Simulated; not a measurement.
Exchange energies: the exact (Fock) value of the Kohn-Sham orbitals and density-functional approximations, as 100 (|E| - |E exact|)/|E exact|, negative where the magnitude is too small. Species: Yb [Xe] 4f14 6s2; Sr [Kr] 5s2; Ra [Rn] 7s2. Method: non-relativistic Kohn-Sham, PBE, spin-polarised, spherical densities, point nucleus; computed with a radial shooting solver on a logarithmic mesh with Libxc functionals. Every spin shell is full or empty, so the densities are truly spherical. Functionals are evaluated on that one density, not self-consistently.

functional             Yb        Sr        Ra
exact (hartree)  -275.800  -101.876  -401.304
LDA                 -3.79     -5.43     -3.69
PBEsol              -1.63     -2.48     -1.77
PW91                +0.33     +0.02     0.00
PW86                -0.05     +0.01     -0.46
OPTX                +2.00     +0.92     +1.95
WC                  -0.39     -0.95     -0.64
AM05                -3.57     -5.01     -3.51
SOGGA               -1.64     -2.50     -1.78
B86b                +0.29     +0.06     -0.05
G96                 +0.73     +0.32     +0.43
EV93                -0.19     -0.07     -0.58
TPSS                -0.13     -0.14     -0.49
SCAN                +0.29     +0.23     0.00
MS2                 -0.40     -0.46     -0.71

Timing: 3 timed runs behind this took 0.27 to 0.45 s of wall time each, on one thread (processor not recorded).
